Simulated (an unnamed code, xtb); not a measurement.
**Isomers of C5H9BSSi in order of energy**

7 gas-phase structures of C5H9BSSi, from a drawn sample of its isomers (lower ones may exist). Each was relaxed with GFN2-xTB; where two conformers were screened, the lower at r2SCAN-D4/def2-SVP is listed:

A. `BC1=C[SiH2]C(SC)=C1`, a singlet
B. `CC#CBS/C=C/[SiH3]`, a singlet
C. `BCc1cc([SiH3])cs1`, a singlet
D. a singlet given by its coordinates
E. `Bc1cc([SiH2]C)cs1`, a singlet
F. `B[SiH2]c1cc(C)cs1`, a singlet
G. `CSB[SiH]1C=CC=C1`, a singlet

D (Å):

```xyz
17

C    -0.9211   -1.0834   -1.3106
C    -1.2793   -0.8322    0.0005
C    -2.6547   -0.9462    0.5444
C    -0.1778   -0.4668    0.8619
C     1.0609   -0.5989    0.3549
B    -1.6229    0.0132   -2.4862
S    -2.0927   -1.7744   -2.4587
Si    0.9777   -1.2671   -1.4044
H    -0.7878    0.3653   -3.2317
H    -2.4352    0.7736   -2.1095
H    -2.7617   -1.9015    1.0632
H    -3.3881   -0.9243   -0.2602
H    -2.8573   -0.1506    1.2610
H    -0.3871   -0.1075    1.8604
H     1.9362   -0.3114    0.9132
H     1.2652   -2.7000   -1.4772
H     1.7070   -0.4810   -2.3914
```

Close contacts (Å): C1–C2 1.38, C1–B6 1.75, C1–S7 1.78, C1–Si8 1.91, C2–C3 1.48, C2–C4 1.45, C4–C5 1.35, C5–Si8 1.88, B6–S7 1.85, C3–H11 1.09, C3–H12 1.09, C3–H13 1.09, C4–H14 1.08, C5–H15 1.08, B6–H9 1.17, B6–H10 1.17, Si8–H16 1.46, Si8–H17 1.46.

Problem. Which do you expect lowest at r2SCAN-D4/def2-SVP, and how would the others follow?

Solution. Calculated order at r2SCAN-D4/def2-SVP: E (0.0), G (9.5), C (17.3), D (21.2), F (25.7), B (32.9), A (35.9) kcal/mol.

Energies above the lowest of each column, in kcal/mol; the last columns are at B3LYP/def2-SVP geometries and were run for some of them only (a dash: not run or not comparable):

| structure | GFN2-xTB | HF/STO-3G | r2SCAN-D4/def2-SVP | B3LYP/def2-SVP | CCSD(T)/def2-SVP + ΔMP2/def2-TZVPP |
| --- | --- | --- | --- | --- | --- |
| E | 0.3 | 0.0 | 0.0 | 0.0 | 0.0 |
| G | 23.7 | 15.4 | 9.5 | 9.2 | 8.6 |
| C | 0.0 | 21.8 | 17.3 | 18.5 | 18.6 |
| D | 11.0 | 40.0 | 21.2 | – | – |
| F | 10.1 | 24.7 | 25.7 | – | – |
| B | 26.8 | 40.8 | 32.9 | – | – |
| A | 28.9 | 35.3 | 35.9 | – | – |

Every level run on E puts it lowest or level with the lowest. Flexible structures stand in one conformer each, not always the lowest. Frequencies (GFN2-xTB) were run for C, E, G alone. The ΔMP2 step shifts differences by up to 3.0 kcal/mol, which makes them less sure. ΔMP2 is the change of the MP2 energy from the smaller to the larger basis.

Over these structures GFN2-xTB departs from r2SCAN-D4/def2-SVP by 7.5 kcal/mol on average once a common shift is removed. The r2SCAN-D4/def2-SVP energy: about 0.94 s on a shared host (unnamed code, xtb 6.7.1).

Hardware used for the timed runs behind this: 4 threads of AMD EPYC 9R45 (Zen 5). The machines were shared, and the unnamed code was a development build.
